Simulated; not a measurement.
Consider the ligand exchange at the Si–C bond: `CC(C)([SiH3])S` + `[BH2][AlH][OH]` → `[BH2][AlH][O][SiH3]` + `CC(C)S`.

Isolated molecules relaxed with PBE0-D4/def2-TZVP; ΔE leaves out vibrations. CCSD(T)/CBS adds triple-zeta CCSD(T) − MP2 to the extrapolated MP2 energy (def2 sets, frozen cores). DFT in def2-TZVPP. B3LYP here is the variant with VWN-RPA as its local correlation; programs differ in this. Each species was taken in one conformer, which may not be the lowest.

```csv
level,ΔE (kJ/mol),difference from CCSD(T)/CBS
PBE-D4,-106.3,13.9
B3LYP-D4,-125.0,-4.8
ωB97M-V,-119.6,0.6
B2PLYP,-131.1,-10.9
r2SCAN,-123.5,-3.3
PBE0,-120.3,-0.1
MP2/def2-TZVPP,-118.0,2.2
HF/def2-QZVPP,-163.9,-43.7
HF/CBS(def2),-164.2,-44.0
CCSD/CBS(def2),-126.6,-6.4
CCSD(T)/CBS,-120.2,0
```

Largest T1 diagnostic among the species: 0.012.

In def2-TZVPP, CCSD(T) changes the Hartree–Fock value by +40.7 kJ/mol (the triples alone add +6.4 kJ/mol) and MP2 changes it by +43.8 kJ/mol. From PBE to PBE0 (25 % exact exchange), in def2-TZVPP and without D4, ΔE moves by −6.9 kJ/mol.

CCSD(T)/CBS has its own doubt, a few kJ/mol and more with outer-core shells, so smaller differences from it don't rank the levels.

Wall times of runs on species here: PBE0-D4/def2-TZVP vibrational analysis (3 runs), 46 s to 2.2 min each. They ran on 2 to 4 threads of Arm Neoverse V1 or Arm Neoverse V2 (where recorded). Some shared hosts; development build.
